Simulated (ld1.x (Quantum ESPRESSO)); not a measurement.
# iridium RRKJ: all-electron and pseudo phase curves

* Element: Ir
* Generator: ld1.x (Quantum ESPRESSO) 7.5
* Type: norm-conserving RRKJ (Kleinman–Bylander form)
* Functional: PBEsol
* Relativity: scalar-relativistic
* Frozen core: [Kr] 4d10 4f14
* Valence charge: 17
* Reference configuration: 5s2 5p6 5d7 6s2 6p0
* Partial waves: 5p (bound): rc 1.95 bohr; 5d (bound): rc 1.75 bohr; 5s (bound): rc 1.05 bohr
* Local potential: the s channel
* Core correction: a·sin(br)/r model core, default radius (core density twice the valence density)

Occupied shells without a wave of their own: 6s. They enter only through the test configuration that unscreens the potential, and ld1.x also counts them in the model core charge.

The phase is arctan(r·u′/u) with u = r·R(r), unwrapped; energies in Ry, scanned from -9 to 5 Ry. A pole is an energy at which the radial function vanishes at the test radius. The pseudo phase is shifted by a multiple of π to meet the all-electron one at the reference energy, and phase errors are pseudo minus all-electron; the curves can meet again beyond the range given. Levels narrower than the energy grid can be missing from the lists of poles.

```
channel  radius (bohr)  reference energy (Ry)  poles, all-electron  poles, pseudo  unbroken range about the reference energy with phases within 0.05 rad  phase error 1 Ry above the reference energy (rad)
      s           2.14                  -7.21          -7.13, 4.56    -7.13, 4.30                                                             below -0.3                                             -0.000
      p           2.14                  -4.02                -3.77          -3.77                                                              below 0.7                                             -0.001
      d           2.14                  -0.53                 0.55           0.55                                                        the whole range                                             -0.000
```

ld1.x takes every shell without a wave as core, so the model core holds the 6s electrons as well and exchange and correlation see them twice. This cancels in the reference configuration, but the file is broken for other ones, and its errors say nothing about a proper core correction.

Phases in the d channel:

```tsv
E (Ry)	all-electron	pseudo
-9.00	1.411	1.411
-8.76	1.409	1.409
-8.52	1.407	1.407
-8.28	1.404	1.404
-8.04	1.401	1.401
-7.80	1.399	1.399
-7.56	1.396	1.396
-7.32	1.393	1.393
-7.08	1.389	1.389
-6.84	1.386	1.386
-6.60	1.382	1.382
-6.36	1.378	1.378
-6.12	1.374	1.374
-5.88	1.369	1.369
-5.64	1.364	1.364
-5.40	1.359	1.359
-5.16	1.353	1.353
-4.92	1.347	1.347
-4.68	1.340	1.339
-4.44	1.332	1.332
-4.20	1.323	1.323
-3.96	1.313	1.313
-3.72	1.302	1.302
-3.48	1.290	1.290
-3.24	1.275	1.275
-3.00	1.257	1.257
-2.76	1.236	1.236
-2.52	1.210	1.209
-2.28	1.175	1.175
-2.04	1.130	1.129
-1.80	1.065	1.064
-1.56	0.964	0.964
-1.32	0.793	0.793
-1.08	0.461	0.460
-0.84	-0.161	-0.161
-0.60	-0.808	-0.808
-0.36	-1.165	-1.165
-0.12	-1.349	-1.349
0.12	-1.457	-1.457
0.36	-1.528	-1.528
0.60	-1.580	-1.580
0.84	-1.620	-1.621
1.08	-1.654	-1.654
1.32	-1.684	-1.684
1.56	-1.711	-1.712
1.80	-1.738	-1.738
2.04	-1.764	-1.764
2.28	-1.791	-1.792
2.52	-1.820	-1.821
2.76	-1.853	-1.854
3.00	-1.889	-1.891
3.24	-1.932	-1.935
3.48	-1.984	-1.988
3.72	-2.050	-2.054
3.96	-2.134	-2.141
4.20	-2.249	-2.259
4.44	-2.408	-2.424
4.68	-2.633	-2.657
4.92	-2.938	-2.971
```

Timing: the calculation behind this needed 1.5 s of wall time on one thread (processor not recorded).
